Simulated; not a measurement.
Question: Fm, 100 electrons, occupied as [Rn] 5f12 7s2 (the NIST ground configuration). Calculated with a radial shooting solver on a logarithmic mesh with Libxc functionals: Dirac Kohn-Sham, BLYP, spin-unpolarised, spherical densities, finite nucleus; open shells are shared between the two j in proportion to 2j + 1; Fermi nuclear charge, rms radius 5.89 fm (estimated from 0.836 A^(1/3) + 0.57 fm).

Spin-orbit splittings of the eigenvalues, e(l+1/2) - e(l-1/2), with zeta = 2 splitting/(2l+1) and mean radii in bohr:

shell  occ.  splitting (eV)  zeta (eV)  <r> j=l-1/2  <r> j=l+1/2
2p        6               ?          ?      0.03950      0.05088
3p        6            1376      917.6       0.1208       0.1412
3d       10           264.5      105.8       0.1211       0.1270
4p        6           373.6      249.1       0.2760       0.3148
4d       10           66.34      26.53       0.3084       0.3195
4f       14           18.42      5.264       0.3022       0.3075
5p        6           96.87      64.58       0.5841       0.6657
5d       10           14.32      5.728       0.7279       0.7559
5f       12           1.955     0.5586        1.105        1.157
6p        6           14.59      9.723        1.404        1.700

Estimate the 2p splitting.

Answer: 5847 eV (zeta = 3898 eV).

Timing: the run behind this took 0.31 s of wall time on one thread (processor not recorded).
